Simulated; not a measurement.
Start from `C[O][Ti]([Cl])([Cl])[Cl]` and change one atom or group to get `C[S][Ti]([Cl])([Cl])[Cl]`.

PBE0-D4/def2-TZVP geometries, multiplicity 1. Each molecule was computed in one conformer, which needn't be the lowest.

Scalar relativity is left out up to krypton.

```
                               property  `C[O][Ti]([Cl])([Cl])[Cl]`
      HOMO energy (PBE/def2-TZVPP) / eV                       -7.67
   HOMO–LUMO gap (PBE0/def2-TZVPP) / eV                        6.16
    LUMO energy (B3LYP/def2-TZVPP) / eV                       -3.13
HOMO–LUMO gap (ωB97M-V/def2-TZVPP) / eV                       10.46
  HOMO energy (ωB97M-V/def2-TZVPP) / eV                      -11.24
     HOMO energy (PBE0/def2-TZVPP) / eV                       -9.06
```

What does the change do to each property? (Best estimate.)

Computed: 
```csv
property,`C[S][Ti]([Cl])([Cl])[Cl]`,shift
HOMO energy (PBE/def2-TZVPP) / eV,-6.67,1.00
HOMO–LUMO gap (PBE0/def2-TZVPP) / eV,4.40,-1.76
LUMO energy (B3LYP/def2-TZVPP) / eV,-3.64,-0.51
HOMO–LUMO gap (ωB97M-V/def2-TZVPP) / eV,8.64,-1.82
HOMO energy (ωB97M-V/def2-TZVPP) / eV,-9.95,1.29
HOMO energy (PBE0/def2-TZVPP) / eV,-7.84,1.22
```

With PBE0 the HOMO rises by 1.22 eV and the LUMO falls by 0.53 eV, so the gap narrows by about 1.75 eV. PBE moves the HOMO by 1.00 eV and ωB97M-V by 1.29 eV.

B3LYP here is the variant with VWN-RPA as its local correlation; programs differ in this.

Wall times of runs on species here (9 atoms): PBE0-D4/def2-TZVPP single point (2 runs), 3.5 to 4.6 s each; B97M-V/def2-TZVPP single point (2 runs), 9 to 11 s each; wB97M-V/def2-TZVPP single point (2 runs), 12 to 16 s each; PBE0-D4/def2-TZVP relaxation (2 runs), 28 to 37 s each; PBE0-D4/def2-TZVP vibrational analysis (2 runs), 2.2 to 2.6 min each. They ran on 8 threads of Arm Neoverse V2. The hosts were shared with other jobs. The program was a development build.
